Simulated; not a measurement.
Charge is removed step by step from the 7s1/2 level of Rg, starting from [Rn] 5f14 6d10 7s1. All-electron calculation, Dirac Kohn-Sham, PBE, spin-unpolarised, spherical densities, finite nucleus; Fermi nuclear charge, rms radius 6.05 fm (estimated from 0.836 A^(1/3) + 0.57 fm). Program: a radial shooting solver on a logarithmic mesh with Libxc functionals.

removed (e),E - E(0) (eV),eigenvalue (eV),E minus straight line (eV)
0,0.000,-8.391,0.000
0.1,0.877,-9.148,-0.353
0.2,1.830,-9.915,-0.629
0.3,2.860,-10.690,-0.829
0.4,3.968,-11.473,-0.951
0.5,5.155,-12.265,-0.994
0.6,6.421,-13.064,-0.957
0.7,7.768,-13.871,-0.840
0.8,9.196,-14.685,-0.642
0.9,10.705,-15.506,-0.362
1,12.297,-16.333,0.000

Removing the whole electron costs 12.297 eV by Delta-SCF, against 8.391 eV from minus the eigenvalue at the starting occupation. Slater's transition state (half an electron removed) gives 12.265 eV. Integrating minus the eigenvalue over the occupation (Janak's theorem) gives 12.297 eV. The mean slope of the eigenvalue, de/dn, is 7.94 eV per electron.

Timing: 11 timed runs behind this took 0.19 to 0.2 s of wall time each (median 0.2 s), on one thread (processor not recorded).
